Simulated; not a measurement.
Gas-phase electronic energies from the program, PBE0-D4/def2-TZVP geometries. CBS: MP2 limit from def2 TZ/QZ plus the TZ coupled-cluster correction, frozen cores. Functionals use def2-TZVPP. B3LYP here is the variant with VWN-RPA as its local correlation; programs differ in this.

Consider the formal exchange of groups at the Al–C bond: `FC(F)=[CH][AlH2]` + `FC1CC1` → `F[C@H]1C[C@@H]1[AlH2]` + `C=C(F)F`.

Task: Is it downhill or uphill in electronic energy at CCSD(T)/CBS, and by how much? (An estimate is asked.)

Result: Computed: Uphill: ΔE = +23.4 kJ/mol.

Task: What do these levels give: B3LYP-D4, ωB97X-V, ωB97M-V, r2SCANh, r2SCAN0, SCS-MP2/def2-QZVPP? (Estimate.)

Result: The calculation gave: B3LYP-D4 26.1, ωB97X-V 27.2, ωB97M-V 26.5, r2SCANh 28.8, r2SCAN0 28.7, SCS-MP2/def2-QZVPP 24.9 kJ/mol.

Largest T1 diagnostic among the species: 0.012.

Leaving LDA and LC-ωPBE aside and taking each functional with its dispersion term where it has one, the values, not all of them listed here, spread over 4.9 kJ/mol, from revPBE-D4 to B97M-V. In def2-TZVPP, CCSD(T) changes the Hartree–Fock value by −6.5 kJ/mol (the triples alone add −0.5 kJ/mol) and MP2 changes it by −5.7 kJ/mol.

Wall-clock times of runs on species here (6 to 11 atoms): revPBE-D4/def2-TZVPP single point (4 runs), 1.2 to 2.6 s each; PBE0-D4/def2-TZVP vibrational analysis (4 runs), 61 s to 2.3 min each. They ran on 2 to 4 threads of Arm Neoverse V1 (where recorded). Some hosts were shared, so the times are rough. The program was a development build.
